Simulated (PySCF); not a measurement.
C2H4N2O2Si.
Geometry (PBE0-D3(BJ)/def2-SVP, Å), atoms numbered from 1 in this order:
```xyz
11
C2H4N2O2Si angstrom
O     -1.894   -0.719    1.276
Si    -1.282    0.246    0.073
C      0.579   -0.085    0.075
N      1.551    0.456   -0.738
C      2.620   -0.115   -0.293
O      2.403   -0.954    0.713
N      1.055   -0.931    0.952
H     -1.219   -1.232    1.738
H     -1.516    1.690    0.344
H     -1.839   -0.112   -1.259
H      3.650    0.003   -0.631
```

Jobs on this species (11 atoms, 60 electrons) with PySCF (density fitting). Hardware of each: one thread, Intel Xeon Platinum 8175M at 2.50 GHz (x86_64), no GPU (shared host). Other jobs ran on the host; a repeat could differ by tens of per cent or more. Peak memory is the resident size of the whole Python process, interpreter and libraries included.

**Question.** Rank these jobs by wall time, shortest first.
A. PBE0-D3(BJ)/def2-SVP, grid level 1; geometry optimisation from a GFN2-xTB start shaken at random; 122 basis functions
B. HF/pcSseg-1; shieldings, ring-centre shieldings; 146 basis functions
C. BHandHLYP/pcSseg-1; shieldings, ring-centre shieldings; 146 basis functions
D. B97-D/pcSseg-1; shieldings, ring-centre shieldings; 146 basis functions

**Answer.** B (9.0 s), C (18 s), D (37 s), A (78 s).

All jobs:

```csv
level and settings,work,basis functions,SCF cycles,wall time,peak memory
HF/pcSseg-1,"shieldings, ring-centre shieldings",146,12,9.0 s,0.79 GiB
PBE0/6-31G,"shieldings, ring-centre shieldings, charges and field gradients",75,14,16 s,0.48 GiB
BHandHLYP/pcSseg-1,"shieldings, ring-centre shieldings",146,13,18 s,0.77 GiB
mPW1PW91/pcSseg-1,"shieldings, ring-centre shieldings",146,15,19 s,0.76 GiB
PBE/pcSseg-1,"shieldings, ring-centre shieldings",146,16,35 s,0.78 GiB
OPBE/pcSseg-1,"shieldings, ring-centre shieldings",146,16,35 s,0.77 GiB
B97-D/pcSseg-1,"shieldings, ring-centre shieldings",146,17,37 s,0.77 GiB
LC-wPBE/pcSseg-1,"shieldings, ring-centre shieldings",146,14,41 s,0.82 GiB
"PBE0-D3(BJ)/def2-SVP, grid level 1",geometry optimisation from a GFN2-xTB start shaken at random,122,63,78 s,0.51 GiB
```

**Question.** What do all jobs in the table cost together?

**Answer.** About 4.8 min; the longest takes about 27 % of that, and about 8.7 times as long as the shortest.
